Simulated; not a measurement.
The numbers below are computed, except where a source is named.
All-electron atom: U79+ in [Ne] 3s2 3p1.

Code: a radial shooting solver on a logarithmic mesh with Libxc functionals. Model: scalar-relativistic Kohn-Sham, LDA (Slater exchange, VWN5 correlation), spin-polarised, spherical densities, finite nucleus; open shells are filled with parallel spins first (spin-orbit coupling, left out, can overturn this in heavy ions); Fermi nuclear charge, rms radius 5.8571 fm.

Energy parts (hartree):
part                       energy
total                 -19366.6997
kinetic                23947.6578
electron-nucleus      -44479.6657
Hartree                 1352.0684
exchange-correlation    -186.7601

Orbitals (lengths in bohr, moments of r in powers of bohr; r(90%) holds 90 % of the orbital's charge):
| orbital | occ. | eigenvalue (hartree) | r(90%) | <r^4> |
|---|---|---|---|---|
| 1s up | 1 | -4540.264 | 0.0253 | 1.958e-07 |
| 1s down | 1 | -4540.053 | 0.0253 | 1.958e-07 |
| 2s up | 1 | -1066.315 | 0.0885 | 0.00002545 |
| 2s down | 1 | -1066.129 | 0.0884 | 0.00002542 |
| 2p up | 3 | -933.7368 | 0.0858 | 0.00002257 |
| 2p down | 3 | -933.5092 | 0.0858 | 0.00002255 |
| 3s up | 1 | -433.6199 | 0.201 | 0.0006899 |
| 3s down | 1 | -432.9232 | 0.201 | 0.0006906 |
| 3p up | 1 | -395.3420 | 0.206 | 0.0007499 |
| 3p down | 0 | -394.6511 | 0.206 | 0.0007509 |
| 3d up | 0 | -369.8484 | 0.187 | 0.0005009 |
| 3d down | 0 | -369.2515 | 0.187 | 0.0005008 |
| 4s up | 0 | -231.2678 | 0.362 | 0.007589 |
| 4s down | 0 | -230.9694 | 0.362 | 0.007616 |

The highest occupied level is 3p up at -10757.8 eV. For comparison, the ionisation energy in NIST's Atomic Spectra Database is 11600 eV (theoretical). In exact Kohn-Sham theory the highest level is minus the ionisation energy; the functional's error, spin-orbit coupling or QED terms that a run lacks, the filling of open shells and the uncertainty of a tabulated value can all part the two. Summed over all electrons, <r^2> = 0.09405 bohr^2, which gives a Langevin (diamagnetic) susceptibility term of -0.0745 x 10^-6 cm^3/mol.

Timing: the run behind this took 0.12 s (wall time) on one thread (processor not recorded).
